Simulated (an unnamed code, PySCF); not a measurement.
Sn(H)2(Cl)(OMe) (CH5ClOSn), SMILES [Cl][SnH2][O]C.

Geometry optimised at PBE0-D3(BJ)/def2-SVP. The def2 effective core potentials stand for the cores of Sn; spin–orbit coupling is left out. The values are those of a single conformer.

Vertical ionisation energy (IE) and electron affinity (EA) in eV. Rows of orbital energies are one-electron estimates. Where ΔSCF, EOM or ADC give a negative EA the extra electron is unbound and the value depends on the basis.

```tsv
level	IE	EA
−ε(HOMO), −ε(LUMO), r2SCAN/def2-TZVP (PySCF)	6.69	1.66
−ε(HOMO), −ε(LUMO), PBE/def2-TZVP (PySCF)	6.37	1.93
ΔSCF, PBE0/def2-SVPD (unnamed code), final states of multiplicity 2 and 2	10.05	-0.48
ΔSCF, PBE/def2-SVPD (unnamed code), final states of multiplicity 2 and 2	9.68	-0.34
```

What vertical singlet–triplet gap does ΔSCF give with PBE0/def2-SVPD (unnamed code) and with PBE/def2-SVPD (unnamed code)? (The exact figures need the calculation; the answer reports its results.)

5.39 and 4.87 eV (triplet above singlet where positive).
